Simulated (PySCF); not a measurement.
Isomers of C6H7ClO, mass 130.019 u with the commonest isotopes. The calculation used B3LYP/def2-SVPD in PySCF (dipole) on a GFN2-xTB geometry, gas phase. One conformer each, none proved a minimum here; rigid rotors.

Problem. Order these by rotational constant A, largest first.
A. `[O:1]=[CH:2][C@:3]12[CH2:4][C@:5]([Cl:6])([CH2:7]1)[CH2:8]2` with O1–C2–C3–C4 124°
B. `[CH2:1]=[CH:2][C@@H:3]1[CH2:4][C@@H:5]1[C:6](=[O:7])[Cl:8]` with C1–C2–C3–C4 -150°, C4–C5–C6–O7 -23°
C. `[O:1]=[C:2]([Cl:3])[C:4]1=[CH:5][CH2:6][CH2:7][CH2:8]1` with O1–C2–C4–C5 -178°, C4–C5–C6–C7 13°, C5–C6–C7–C8 -20°, C6–C7–C8–C4 20°, C2–C4–C8–C7 168°
D. `[CH2:1]=[CH:2]/[C:3](=[CH:4]/[CH3:5])[C:6](=[O:7])[Cl:8]` with C1–C2–C3–C4 -165°, C2–C3–C6–O7 -124°

Solution. A (5639 MHz), C (3588 MHz), B (3037 MHz), D (2032 MHz).

Problem. Order these by rotational constant B, largest first.
A. `[O:1]=[C:2]([Cl:3])[C:4]1=[CH:5][CH2:6][CH2:7][CH2:8]1` with O1–C2–C4–C5 -178°, C4–C5–C6–C7 13°, C5–C6–C7–C8 -20°, C6–C7–C8–C4 20°, C2–C4–C8–C7 168°
B. `[O:1]=[CH:2][C@:3]12[CH2:4][C@:5]([Cl:6])([CH2:7]1)[CH2:8]2` with O1–C2–C3–C4 124°
C. `[CH2:1]=[CH:2]/[C:3](=[CH:4]/[CH3:5])[C:6](=[O:7])[Cl:8]` with C1–C2–C3–C4 -165°, C2–C3–C6–O7 -124°
D. `[CH2:1]=[CH:2][C@@H:3]1[CH2:4][C@@H:5]1[C:6](=[O:7])[Cl:8]` with C1–C2–C3–C4 -150°, C4–C5–C6–O7 -23°

Solution. C (1508 MHz), A (1127 MHz), D (1004 MHz), B (925.0 MHz).

Problem. Order these by dipole moment, smallest first.
A. `[CH2:1]=[CH:2]/[C:3](=[CH:4]/[CH3:5])[C:6](=[O:7])[Cl:8]` with C1–C2–C3–C4 -165°, C2–C3–C6–O7 -124°
B. `[O:1]=[C:2]([Cl:3])[C:4]1=[CH:5][CH2:6][CH2:7][CH2:8]1` with O1–C2–C4–C5 -178°, C4–C5–C6–C7 13°, C5–C6–C7–C8 -20°, C6–C7–C8–C4 20°, C2–C4–C8–C7 168°
C. `[CH2:1]=[CH:2][C@@H:3]1[CH2:4][C@@H:5]1[C:6](=[O:7])[Cl:8]` with C1–C2–C3–C4 -150°, C4–C5–C6–O7 -23°
D. `[O:1]=[CH:2][C@:3]12[CH2:4][C@:5]([Cl:6])([CH2:7]1)[CH2:8]2` with O1–C2–C3–C4 124°

Solution. D (1.84 D), A (3.10 D), C (3.36 D), B (4.30 D).

```csv
SMILES,point group,Ia (u·Å²),Ib (u·Å²),Ic (u·Å²),κ,μa (D),μb (D),μc (D)
C=C/C(=C/C)C(=O)Cl,C1,248.73,335.22,476.27,-0.08,1.76,2.25,1.19
C=C[C@@H]1C[C@@H]1C(=O)Cl,C1,166.43,503.54,545.79,-0.93,2.12,2.00,1.66
O=C(Cl)C1=CCCC1,C1,140.85,448.34,577.33,-0.81,3.91,1.77,0.11
O=C[C@]12C[C@](Cl)(C1)C2,–,89.62,546.33,555.92,-0.99,0.43,1.79,0.00
```

Run times: 4 timed runs behind this (TDDFT B3LYP/def2-SVPD; inputs of 15 atoms) needed 43 s to 1.8 min of wall time each, on one thread of Arm Neoverse N1 or Arm Neoverse V2 (where recorded). Some hosts were shared, so the times are rough.
